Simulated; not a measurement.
Reactions of CH7Al2B, SMILES `[BH2][AlH][AlH][CH3]`.

Program: an electronic-structure code. Geometries: PBE0-D4/def2-TZVP. ΔE: electronic, gas phase. CCSD(T)/CBS adds triple-zeta CCSD(T) − MP2 to the extrapolated MP2 energy (def2 sets, frozen cores). This one scheme is used for every species. Elements past krypton have def2 core potentials. For Ge, Te outer-core shells are correlated without core-valence functions, which leaves a few kJ/mol of doubt a bond. Scalar relativity is left out up to krypton. One conformer a species, not always the lowest.

```json
{"reaction": "`[BH2][AlH][AlH][CH3]` + H₂O → `[BH2][AlH][OH]` + `[CH3][AlH2]`", "MP2/CBS(def2) (kJ/mol)": "-144", "CCSD(T)/CBS(def2) (kJ/mol)": "-131"}
{"reaction": "`[BH2][AlH][AlH][CH3]` + `C[S][GeH3]` → `[BH2][AlH][S]C` + `[CH3][AlH][GeH3]`", "MP2/CBS(def2) (kJ/mol)": "-103", "CCSD(T)/CBS(def2) (kJ/mol)": "-97"}
{"reaction": "`[BH2][AlH][AlH][CH3]` + `[SiH3]N[SiH3]` → `[CH3][AlH][N]([SiH3])[SiH3]` + `[BH2][AlH2]`", "MP2/CBS(def2) (kJ/mol)": "-118", "CCSD(T)/CBS(def2) (kJ/mol)": "-105"}
{"reaction": "`[BH2][AlH][AlH][CH3]` + `NBO` → `[CH3][AlH][O]BN` + `[BH2][AlH2]`", "MP2/CBS(def2) (kJ/mol)": "-151", "CCSD(T)/CBS(def2) (kJ/mol)": "-139"}
{"reaction": "`[BH2][AlH][AlH][CH3]` + `[SiH3][TeH]` → `[CH3][AlH][Te][SiH3]` + `[BH2][AlH2]`", "MP2/CBS(def2) (kJ/mol)": "-148", "CCSD(T)/CBS(def2) (kJ/mol)": "-129"}
{"reaction": "`[BH2][AlH][AlH][CH3]` + `[SH][GeH3]` → `[CH3][AlH][S][GeH3]` + `[BH2][AlH2]`", "MP2/CBS(def2) (kJ/mol)": "-141", "CCSD(T)/CBS(def2) (kJ/mol)": "-126"}
{"reaction": "`[BH2][AlH][AlH][CH3]` + `O[SiH3]` → `[BH2][AlH][O][SiH3]` + `[CH3][AlH2]`", "MP2/CBS(def2) (kJ/mol)": "-169", "CCSD(T)/CBS(def2) (kJ/mol)": "-156"}
{"reaction": "`[BH2][AlH][AlH][CH3]` + `O[SiH3]` → `[CH3][AlH][O][SiH3]` + `[BH2][AlH2]`", "MP2/CBS(def2) (kJ/mol)": "-173", "CCSD(T)/CBS(def2) (kJ/mol)": "-161"}
{"reaction": "`[BH2][AlH][AlH][CH3]` + `C[SiH3]` → `[CH3][AlH][SiH2]C` + `[BH2][AlH2]`", "MP2/CBS(def2) (kJ/mol)": "7", "CCSD(T)/CBS(def2) (kJ/mol)": "11"}
```

Largest T1 diagnostic: 0.013, for `[BH2][AlH][AlH][CH3]`.

Wall times of runs on species here (3 to 15 atoms): PBE0-D4/def2-TZVP relaxation (21 runs), 0.8 s to 3.1 min each on 2 to 4 threads, plus one NVIDIA H100 GPU for one of the runs; PBE0-D4/def2-TZVP vibrational analysis (18 runs), 0.8 s to 3.6 min each on 2 to 4 threads. They ran on various AMD EPYC, Arm Neoverse and Intel Xeon processors (where recorded). Some hosts and some GPUs were shared, and the program was a development build.
